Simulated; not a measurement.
Species: the protactinium ion Pa2+. Configuration: [Rn] 5f2 6d1. Method: Dirac Kohn-Sham, PBE, spin-unpolarised, spherical densities, finite nucleus; open shells fill j = l - 1/2 first; Fermi nuclear charge, rms radius 5.6995 fm; computed with a radial shooting solver on a logarithmic mesh with Libxc functionals.

Unscreened Slater integrals over Kohn-Sham orbitals (cm^-1). Large and small components are both included. Empty in this configuration: 5f7/2.

F0(6d3/2,6d3/2): 71836
F2(6d3/2,6d3/2): 38303
F0(6d3/2,5f5/2): 86254
F2(6d3/2,5f5/2): 31951
G1(6d3/2,5f5/2): 23135
G3(6d3/2,5f5/2): 16433
F0(6d3/2,6p3/2): 82705
F2(6d3/2,6p3/2): 40340
G1(6d3/2,6p3/2): 45691
G3(6d3/2,6p3/2): 28594
F0(6d3/2,6p1/2): 85242
G1(6d3/2,6p1/2): 36451
F0(6d3/2,5f7/2): 85772
F2(6d3/2,5f7/2): 32453
G3(6d3/2,5f7/2): 17193
G5(6d3/2,5f7/2): 12652
F0(5f5/2,5f5/2): 131460
F2(5f5/2,5f5/2): 63813
F4(5f5/2,5f5/2): 41008
F0(5f5/2,6p3/2): 112320
F2(5f5/2,6p3/2): 51796
G2(5f5/2,6p3/2): 37665
G4(5f5/2,6p3/2): 27204
F0(5f5/2,6p1/2): 121820
G2(5f5/2,6p1/2): 46846
F0(5f5/2,5f7/2): 129620
F2(5f5/2,5f7/2): 62807
F4(5f5/2,5f7/2): 40325
G2(5f5/2,5f7/2): 62750
G4(5f5/2,5f7/2): 40296
G6(5f5/2,5f7/2): 29326
F0(6p3/2,6p3/2): 102960
F2(6p3/2,6p3/2): 56397
F0(6p3/2,6p1/2): 108940
G2(6p3/2,6p1/2): 56558
F0(6p3/2,5f7/2): 111270
F2(6p3/2,5f7/2): 51856
G2(6p3/2,5f7/2): 38515
G4(6p3/2,5f7/2): 27687
F0(6p1/2,6p1/2): 116630
F0(6p1/2,5f7/2): 120470
G4(6p1/2,5f7/2): 33486
F0(5f7/2,5f7/2): 127850
F2(5f7/2,5f7/2): 61881
F4(5f7/2,5f7/2): 39704
F6(5f7/2,5f7/2): 28884

The calculation behind this needed 0.22 s of wall time on one thread (processor not recorded).
